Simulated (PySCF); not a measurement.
The same groups moved round the core (furan fluoro+boryl). Isolated molecules, 0 K electronic values unless said otherwise. One relaxed conformer stands for each flexible species; it need not be the lowest. Strings in code marks are SMILES.

Calculation: PySCF with B3LYP-D3(BJ)/def2-TZVP // B3LYP-D3(BJ)/def2-SVP. B3LYP has the VWN-RPA correlation part, as in Gaussian. Excitations are Tamm–Dancoff values on a coarser integration grid. The basis has no diffuse functions, so Rydberg states are missing or too high.

```
species          T1 excitation (TDA) (eV)  brightest of the four lowest singlets (TDA) (eV)  S1 oscillator strength  HOMO (eV)  S1–T1 gap (TDA) (eV)
---------------  ------------------------  ------------------------------------------------  ----------------------  ---------  --------------------
`Bc1cc(F)co1`                        2.96                                              4.85                   0.357      -7.12                  1.90
`c1(F)ccc(o1)B`                      3.07                                              5.05                   0.518      -7.03                  1.98
`Bc1c(occ1)F`                        3.33                                              6.15                   0.074      -6.91                  1.27
`Bc1coc(F)c1`                        3.08                                              6.09                   0.049      -6.87                  1.30
`Bc1cocc1F`                          3.30                                              5.94                   0.028      -6.99                  1.03
`Bc1occc1F`                          3.11                                              5.20                   0.535      -7.19                  2.09
```
